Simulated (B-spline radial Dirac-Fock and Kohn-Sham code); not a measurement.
**Electron momentum distribution of Lr¹⁹⁺: Compton profiles**

System: lawrencium as Lr¹⁹⁺ in the configuration [Xe] 4f14 5d10 5f4 6s2.

Input of the calculation (task.json; shells as n, l, electrons):

```json
{"items": [{
  "Z": 103,
  "q": 19,
  "cfg": [[1, 0, 2], [2, 0, 2], [2, 1, 6], [3, 0, 2], [3, 1, 6], [3, 2, 10], [4, 0, 2], [4, 1, 6], [4, 2, 10], [4, 3, 14], [5, 0, 2], [5, 1, 6], [5, 2, 10], [5, 3, 4], [6, 0, 2]],
  "A": 266,
  "rrms": 5.9465,
  "do": ["scatter"],
  "s": [0.0, 0.06, 0.07, 0.08, 0.1, 0.13, 0.16, 0.2, 0.24, 0.3, 0.37, 0.46, 0.56, 0.7, 0.86, 1.06, 1.32, 1.63, 2.01, 2.48, 3.07, 3.79, 4.68],
  "pz": [0, 0.1, 0.2, 0.3, 0.4, 0.5, 0.6, 0.8, 1.0, 1.2, 1.4, 1.6, 1.8, 2.0, 2.5, 3.0, 4.0, 5.0, 7.0, 10.0, 15.0, 20.0, 30.0, 40.0, 60.0, 100.0],
  "hv_scatter": [1000, 2000, 8047.8, 10000, 17479.3, 100000, 200000, 500000]
}]}
```

Run with: `python xray_run.py task.json out`

These are calculated numbers from a radial finite-basis atomic code; the model is the impulse approximation on relativistic Hartree-Fock (Dirac-Fock) wave functions, averaged over the configuration. pz is in atomic units of momentum; subshell profiles are per electron, for a selection of subshells; open shells are spread over both j values by their weights.

```tsv
pz	J total	J 2p1/2	J 4d3/2	J 5f7/2	J 6s1/2
0	5.459	0.0105	0.0489	0.0978	0.315
0.2	5.440	0.0105	0.0489	0.0978	0.307
0.3	5.418	0.0105	0.0489	0.0978	0.298
0.4	5.387	0.0105	0.0489	0.0978	0.285
0.5	5.349	0.0105	0.0489	0.0978	0.270
0.6	5.306	0.0105	0.0489	0.0978	0.253
0.8	5.204	0.0105	0.0489	0.0978	0.214
1	5.092	0.0105	0.0489	0.0978	0.173
1.2	4.976	0.0105	0.0489	0.0978	0.135
1.4	4.864	0.0105	0.0489	0.0977	0.103
1.6	4.756	0.0105	0.0489	0.0976	0.0787
1.8	4.653	0.0105	0.0489	0.0973	0.0621
2	4.551	0.0105	0.0489	0.0968	0.0523
2.5	4.282	0.0105	0.0488	0.0939	0.0457
3	3.960	0.0105	0.0487	0.0876	0.0447
4	3.205	0.0105	0.0478	0.0655	0.0265
5	2.557	0.0105	0.0456	0.0396	0.0105
7	1.847	0.0105	0.0368	0.00954	0.00709
10	1.243	0.0104	0.0187	0.00288	0.00199
15	0.6401	0.0102	0.00363	0.00213	0.000910
20	0.3716	0.00964	0.00212	0.000855	0.000305
30	0.1547	0.00780	0.00143	9.72e-05	9.24e-05
40	0.07639	0.00562	0.000528	1.23e-05	5.18e-05
60	0.02568	0.00244	5.99e-05	< 1e-6	4.92e-06
100	0.006497	0.000459	1.86e-06	< 1e-6	2.50e-06
```

J(0) = 5.459. The 5d5/2 subshell gives the largest part, 12 %.

Mean momentum ⟨p⟩ by subshell (a.u.): 1s1/2 142, 2s1/2 50.0, 2p1/2 64.2, 2p3/2 47.3, 3s1/2 24.1, 3p1/2 28.6, 3p3/2 23.6, 3d3/2 28.3, 3d5/2 27.0, 4s1/2 13.0, 4p1/2 14.7, 4p3/2 12.7, 4d3/2 14.3, 4d5/2 13.8, 4f5/2 15.3, 4f7/2 15.0, 5s1/2 6.98, 5p1/2 7.55, 5p3/2 6.66, 5d3/2 7.08, 5d5/2 6.83, 5f5/2 6.81, 5f7/2 6.72, 6s1/2 4.06.
